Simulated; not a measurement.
Consider the substitution at a C–B bond: `N#CB(Cl)Cl` + `[OH][InH][F]` → `N#C[O][InH][F]` + `ClBCl`.

Program: an electronic-structure code. Geometries: PBE0-D4/def2-TZVP. ΔE: electronic, gas phase. CCSD(T)/CBS is the MP2 limit (def2-TZVPP, def2-QZVPP) plus CCSD(T) − MP2 in def2-TZVPP, frozen cores. This one scheme is used for every species. DFT in def2-TZVPP. Elements past krypton have def2 core potentials. For In outer-core shells are correlated without core-valence functions, which leaves a few kJ/mol of doubt a bond. One conformer a species, not always the lowest.

```tsv
level	ΔE (kJ/mol)
PBE-D4	70.1
HF/CBS(def2)	52.3
```

Q: What does CCSD(T)/CBS give? (Estimate.)

A: the program gave: +84.4 kJ/mol. The listed levels differ from it by -14.3, -32.1 kJ/mol.

Largest T1 diagnostic among the species: 0.017.

In def2-TZVPP, CCSD(T) changes the Hartree–Fock value by +28.0 kJ/mol (the triples alone add +2.5 kJ/mol) and MP2 changes it by +35.5 kJ/mol.

CCSD(T)/CBS has its own doubt, a few kJ/mol and more with outer-core shells, so smaller differences from it don't rank the levels.

Wall-clock times of runs on species here (4 to 6 atoms): PBE-D4/def2-TZVPP single point (4 runs), 1 to 3.1 s each; PBE0-D4/def2-TZVP vibrational analysis (3 runs), 13 s to 2.2 min each. They ran on 2 threads of AMD EPYC 7R13 or Arm Neoverse V1. The hosts were shared with other jobs. The program was a development build.
